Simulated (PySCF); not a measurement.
## [Tl(OCH3)2]−: from a saddle point downhill

PySCF 2.14.0, RKS PBE, Tl def2-SVP with ECP60, O def2-SVP, C def2-SVP, H def2-SVP; non-relativistic Hamiltonian with scalar-relativistic core potentials where named; density fitting; no spin-orbit coupling. Relaxed within the symmetry of its start, the geometry (C2v) is

```xyz
11

Tl    0.0000    0.0001   -0.4951
O     1.7956   -0.0002    0.9298
C     1.8739   -0.0005    2.2926
H     2.9472   -0.0006    2.6710
H     1.4034    0.8908    2.8123
H     1.4034   -0.8921    2.8119
O    -1.7956   -0.0002    0.9298
C    -1.8739   -0.0005    2.2926
H    -2.9472   -0.0006    2.6710
H    -1.4034   -0.8921    2.8119
H    -1.4034    0.8908    2.8123
```

and its lowest harmonic modes are -105, 9, 59, 84, 95, 115 cm⁻¹ (negative: unstable). It was moved along the lowest mode and relaxed again, within the group C2 that the move left.

(1) Where does it end, and how much lower?

(2) How do the contacts change?

(3) Is the end a minimum?

State: singlet.

Results:

(1) In C2, 0.012 eV lower, after 13 steps:
```xyz
11

Tl    0.0000    0.0001   -0.4790
O     1.8028    0.1481    0.9328
C     1.9159    0.0873    2.2913
H     2.9035   -0.3592    2.6383
H     1.8793    1.0943    2.8185
H     1.1327   -0.5261    2.8289
O    -1.8028   -0.1485    0.9327
C    -1.9159   -0.0884    2.2912
H    -2.9035    0.3580    2.6384
H    -1.8793   -1.0956    2.8180
H    -1.1327    0.5248    2.8292
```

(2) 
```csv
contact,saddle (Å),end (Å)
Tl1–O2 (OCH3),2.292,2.295
Tl1–O7 (OCH3),2.292,2.295
```


(3) Probably not: 1 of the modes stay unstable (below −25 cm⁻¹), though so soft as to be near the noise; lowest modes -33, 48, 62, 95, 113, 114 cm⁻¹.

Timing: 4 timed runs behind this (inputs of 11 atoms) took 69 s to 2.8 min of wall time each, on 2 threads of AMD EPYC 9B14 (Zen 4). The hosts were shared with other jobs.
